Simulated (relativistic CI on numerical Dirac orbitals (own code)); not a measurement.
**Calculated levels, Mc XCII**

Computed by Dirac-Coulomb-Breit CI, KLI orbitals optimised for each configuration, model QED (radiative potential, 1s self-energy scaled to tabulated hydrogen-like ionisation energies up to Z = 110 and extrapolated), unscaled Slater integrals (own radial code, finite nucleus).

Configuration list (outside the closed core [Ne]): 3s2 3p6 3d6, 3s2 3p5 3d7, 3s2 3p4 3d8, 3s 3p6 3d7, 3p6 3d8, 3s2 3p6 3d5 4s, 3s 3p5 3d8, 3s2 3p6 3d5 4p, 3s2 3p6 3d5 4d, 3s2 3p4 3d7 4s, 3s2 3p5 3d6 4s, 3s2 3p6 3d5 4f, 3s2 3p6 3d4 4s2, 3s2 3p6 3d5 5s, 3s2 3p5 3d5 4s2, 3s 3p6 3d6 4s. Levels of other configurations are missing.

The lowest level is 3s2 3p6 3d6 3F_4, with 43 % of that term; Hund's rules for 3s2 3p6 3d6 give 5D with J = 4, of which the calculation keeps J, while another term leads.

```
No.  Configuration  Term  J  E (10³ cm⁻¹)    %  Next component (%)  Landé g
  1    3s2 3p6 3d6    3F  4           0.0   43               21 5D    1.178
  2    3s2 3p6 3d6    3P  2         135.9   34               23 3D    1.186
  3    3s2 3p6 3d6    3P  0         451.4   60               32 1S         
  4    3s2 3p6 3d6    5D  4        4387.9   47               23 3H    1.165
  5    3s2 3p6 3d6    5D  3        4402.8   50               32 3F    1.263
  6    3s2 3p6 3d6    3H  6        4455.5   61               38 1I    1.070
  7    3s2 3p6 3d6    3G  5        4475.7   63               37 3H    1.107
  8    3s2 3p6 3d6    5D  1        4485.7   37               32 3P    1.157
  9    3s2 3p6 3d6    3F  2        4612.6   46               29 3P    0.997
 10    3s2 3p6 3d6    3D  3        4627.8   35               25 1F    1.053
 11    3s2 3p6 3d6    3P  0        4748.9   49               46 1S         
 12    3s2 3p6 3d6    1G  4        4833.9   52               25 3F    1.032
 13    3s2 3p6 3d6    3F  3        4868.5   60               34 1F    1.036
 14    3s2 3p6 3d6    3P  1        4883.1   78               18 3D    1.291
 15    3s2 3p6 3d6    1D  2        4885.3   35               26 3P    1.095
 16    3s2 3p6 3d6    5D  2        8868.8   66               19 3P    1.379
 17    3s2 3p6 3d6    5D  0        8905.1   68               29 1S         
 18    3s2 3p6 3d6    3H  4        8911.5   42               31 3F    1.090
 19    3s2 3p6 3d6    3H  5        8957.1   63               37 3G    1.062
 20    3s2 3p6 3d6    5D  3        8965.0   41               18 3G    1.184
 21    3s2 3p6 3d6    1I  6        8973.2   62               38 3H    1.032
 22    3s2 3p6 3d6    3F  3        9087.7   42               34 3G    0.975
 23    3s2 3p6 3d6    1G  4        9104.7   47               42 3G    1.010
 24    3s2 3p6 3d6    3D  1        9109.7   51               36 3P    0.958
 25    3s2 3p5 3d7   5G°  6        9143.8   53              40 3H°    1.211
 26    3s2 3p6 3d6    3F  2        9151.1   35               30 3P    1.029
 27    3s2 3p5 3d7   3G°  5        9292.4   47              33 5F°    1.193
 28    3s2 3p5 3d7   3P°  0        9331.1   61              33 1S°         
 29    3s2 3p6 3d6    3F  2        9340.0   62               23 3P    0.891
 30    3s2 3p5 3d7   3D°  3        9341.8   49              19 3F°    1.202
 31    3s2 3p6 3d6    3F  4        9404.9   64               32 1G    1.138
 32    3s2 3p5 3d7   3P°  2        9554.3   34              26 1D°    1.229
 33    3s2 3p5 3d7   3F°  4        9560.2   56              20 5D°    1.223
 34    3s2 3p6 3d6    1D  2        9647.5   67               16 3P    1.031
 35    3s2 3p5 3d7   3P°  2        9727.7   34              23 1D°    1.190
 36    3s2 3p5 3d7   3F°  4        9796.1   43              19 5D°    1.174
 37    3s2 3p5 3d7   3D°  3        9834.0   50              16 1F°    1.189
 38    3s2 3p6 3d6    1S  0        9932.3   74               26 3P         
 39    3s2 3p5 3d7   3D°  3        9987.8   40              20 1F°    1.203
 40    3s2 3p5 3d7   1P°  1       10015.6   31              25 3D°    1.198
 41    3s2 3p5 3d7   3P°  1       10210.0   33              29 1P°    1.121
 42    3s2 3p6 3d6    3P  1       13424.1   54               46 5D    1.472
 43    3s2 3p6 3d6    1G  4       13552.2   31               25 3F    1.013
 44    3s2 3p5 3d7   5G°  5       13633.6   56              16 5F°    1.204
 45    3s2 3p6 3d6    1D  2       13656.4   25               24 3P    1.136
 46    3s2 3p5 3d7   5G°  6       13668.6   36              33 3H°    1.150
 47    3s2 3p6 3d6    3F  3       13691.6   34               21 1F    1.046
 48    3s2 3p5 3d7   5F°  4       13765.6   29              23 3G°    1.170
 49    3s2 3p5 3d7   5D°  3       13837.7   21              18 3D°    1.139
 50    3s2 3p5 3d7   3D°  2       13841.1   37              21 5D°    1.246
 51    3s2 3p5 3d7   3I°  7       13848.0  100                        1.110
 52    3s2 3p5 3d7   5D°  4       13883.6   46              23 3G°    1.262
 53    3s2 3p5 3d7   3P°  1       13896.8   56              21 5D°    1.496
 54    3s2 3p5 3d7   5S°  2       13976.2   26              21 3F°    1.286
 55    3s2 3p5 3d7   3F°  4       13983.2   32              16 3G°    1.164
 56    3s2 3p5 3d7   3H°  5       13993.0   39              38 3G°    1.116
 57    3s2 3p5 3d7   3D°  3       14042.6   29              21 5D°    1.329
 58    3s2 3p5 3d7   3G°  5       14052.8   56              27 1H°    1.096
 59    3s2 3p5 3d7   3D°  3       14052.9   37              37 3F°    1.101
 60    3s2 3p5 3d7   3H°  6       14061.8   61              34 1I°    1.084
 61    3s2 3p5 3d7   1G°  4       14070.9   42              27 3G°    1.071
 62    3s2 3p5 3d7   3F°  2       14176.9   43              18 1D°    0.941
 63    3s2 3p5 3d7   3D°  1       14205.1   52              21 1P°    0.749
 64    3s2 3p5 3d7   3D°  2       14324.7   45              17 3F°    1.054
 65    3s2 3p5 3d7   3G°  3       14364.6   28              19 3D°    1.113
 66    3s2 3p5 3d7   3P°  0       14369.2   62              36 5D°         
 67    3s2 3p5 3d7   3F°  3       14396.8   43              24 3G°    1.087
 68    3s2 3p5 3d7   3D°  2       14397.4   23              21 3P°    1.286
 69    3s2 3p5 3d7   3G°  5       14423.6   41              35 1H°    1.063
 70    3s2 3p5 3d7   3F°  4       14437.0   48              23 3G°    1.105
```

Energies count from the lowest computed level; ° marks odd parity.

The mean weight of the leading LS term, summed over parents, in these 70 levels is 47 %, and that of the leading jj configuration (from the same eigenvectors) 100 %, so jj coupling describes them better and the LS labels are nominal.

At this charge energies of transitions that change n are usually good to better than 1 %, and those within a shell (Δn = 0) to a few per cent.

LS names give the leading component of a level, which can be under half, so a name can repeat, a term be missing and a line seem to break the LS rules.

Cost: the run behind this took 1.2 s of wall time on one thread (processor not recorded).
